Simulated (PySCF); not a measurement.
Excitation energy of Po⁺ by level of theory

Po⁺ [Xe] 4f14 5d10 6s2 6p3 (4S) → Po⁺ [Xe] 4f14 5d10 6s1 6p3 7s1 (6S), as a difference of total energies. Calculation: PySCF 2.14, in x2c-TZVPPall with one added diffuse shell each of s, p, d, f type (12s8p7d4f, 99 functions); scalar relativity by spin-free X2C-1e. Correlated levels: valence: [Xe] 4f14 5d10 frozen; valence and next inner shell: [Kr] 4d10 4f14 frozen. The calculations carry no spin-orbit coupling.

| method | excitation energy (eV) |
| --- | --- |
| UHF | 16.998 |
| LDA | 19.614 |
| PBE | 19.265 |
| PBE0 | 18.995 |
| r2SCAN | 19.121 |
| PW91 | 19.320 |
| BLYP | 19.641 |
| B97-3 | 19.221 |
| MP2 (valence) | 17.748 |
| SCS-MP2 (valence) | 18.115 |
| MP2 (valence and next inner shell) | 18.878 |
| SCS-MP2 (valence and next inner shell) | 19.016 |

Problem. How much does correlation contribute at MP2 (valence and next inner shell)?

Solution. 18.878 − (16.998) = 1.880 eV, measured against UHF.

Spin-orbit coupling is strong in these open shells (close to jj coupling). The scalar numbers leave it out and a first-order estimate fails, so it can dominate the gap to the real levels.

The promoted electron is Rydberg-like, and one or two diffuse shells describe it only roughly, which tends to raise the upper state.
